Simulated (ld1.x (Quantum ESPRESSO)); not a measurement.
## Configuration tests for protactinium (RRKJ)

protactinium, norm-conserving RRKJ (Kleinman–Bylander form), made with ld1.x (Quantum ESPRESSO) 7.5 (PBE, fully relativistic). Core [Xe] 4f14 5d10, reference 5f2 6s2 6p6 6d1 7s0 7p0 (charge +2). Waves: 6s (bound): rc 1.55 bohr; 6d (bound): rc 2.35 bohr; 5f (bound): rc 1.70 bohr; 6p (bound): rc 1.75 bohr. Local part: the p channel. Core correction: none. rho0 = 0.005.

Open shells are filled in proportion to 2j + 1 (rel_dist='average').

Energies are relative to the spin-unpolarised reference configuration 5f2 6s2 6p6 6d1 7s0 7p0; without spin polarisation the order of configurations can differ from experiment. Not all tests gave a result: 1 of 7 tests not solved or not reliable. Left out of the table: 5f2 6s2 6p6 6d1 7s0 7p1 (solver errors, printed error -2.0 eV). The p channel is local and has no spin–orbit splitting in the pseudo-atom.

| valence configuration | charge | ΔE all-electron (eV) | error AE − PS (meV) |
| --- | --- | --- | --- |
| 5f2 6s2 6p6 6d1 7s2 7p0 | 0 | -18.420 | +104 |
| 5f2 6s2 6p6 6d1 7s1 7p0 | +1 | -11.823 | +67 |
| 5f2 6s2 6p6 6d0 7s0 7p0 | +3 | 17.849 | -5.0 |
| 5f2 6s2 6p5 6d1 7s2 7p0 | +1 | 8.942 | +596 |
| 5f3 6s2 6p6 6d0 7s1 7p0 | +1 | -11.327 | +21 |

**Question.** What are ΔE and the potential's error for 5f2 6s2 6p6 6d0 7s2 7p0?

**Answer.** ΔE = -13.038 eV all-electron; the error (AE − PS) is +140 meV.

These tests converged, but a pseudo level misses the all-electron one widely, so the file describes the atom poorly there or has found another state: 5f2 6s2 6p6 6d1 7s2 7p0: 6p by 5.9 eV; 5f2 6s2 6p6 6d1 7s1 7p0: 6p by 5.9 eV; 5f2 6s2 6p6 6d0 7s0 7p0: 6p by 6.0 eV; 5f2 6s2 6p5 6d1 7s2 7p0: 6p by 6.2 eV; 5f3 6s2 6p6 6d0 7s1 7p0: 6p by 5.7 eV; 5f2 6s2 6p6 6d0 7s2 7p0: 6p by 6.0 eV.

A Bessel basis up to 400 Ry misses an occupied level by 0.93 Ry, so cutoffs and ghosts were not judged. The potential misses its own reference levels by up to 5.9 eV, so it is not fit for use.

The calculation behind this took 2.7 s of wall time on one thread (processor not recorded).
